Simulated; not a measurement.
Trend from F4+ to At4+: ionisation energy by Delta-SCF between NIST ground configurations, and size. All-electron calculation, scalar-relativistic Kohn-Sham, r2SCAN, spin-polarised, spherical densities, finite nucleus; open shells are filled with parallel spins first (spin-orbit coupling, left out, can overturn this in heavy ions); meta-GGA in the generalised Kohn-Sham scheme; Fermi nuclear charge, rms radius of each element as measured or else 0.836 A^(1/3) + 0.57 fm. Program: a radial shooting solver on a logarithmic mesh with Libxc functionals.

| species | configuration | configuration of the ion | IE (eV) | NIST (eV) | kind | -e(HOMO) (eV) | outermost | <r> outermost (bohr) | r at 0.001 e/bohr^3 (bohr) |
|---|---|---|---|---|---|---|---|---|---|
| F4+ | [He] 2s2 2p1 | [He] 2s2 | 113.94 | 114.25 | semi-emp. | 100.97 (2p) | 2s | 0.846 | 2.06 |
| Cl4+ | [Ne] 3s2 3p1 | [Ne] 3s2 | 67.339 | 67.7 | semi-emp. | 60.406 (3p) | 3p | 1.44 | 2.82 |
| Br4+ | [Ar] 3d10 4s2 4p1 | [Ar] 3d10 4s2 | 59.084 | 59.60 | exp. | 53.193 (4p) | 4p | 1.69 | 3.03 |
| I4+ | [Kr] 4d10 5s2 5p1 | [Kr] 4d10 5s2 | 50.192 | 51.52 | exp. | 45.333 (5p) | 5p | 2.03 | 3.38 |
| At4+ | [Hg] 6p1 | [Hg] | 47.097 | 50.390 | semi-emp. | 42.608 (6p) | 6p | 2.16 | 3.47 |

Reference values: NIST Atomic Spectra Database (exp. = measured, semi-emp. = semi-empirical, theory = theoretical value adopted there). Open shells are spherical and high-spin; term and fine-structure splittings are not resolved. Spin-orbit splitting is averaged out at the scalar-relativistic level.

Run times: 10 timed runs behind this took 0.08 to 0.37 s of wall time each (median 0.21 s), on one thread (processor not recorded).
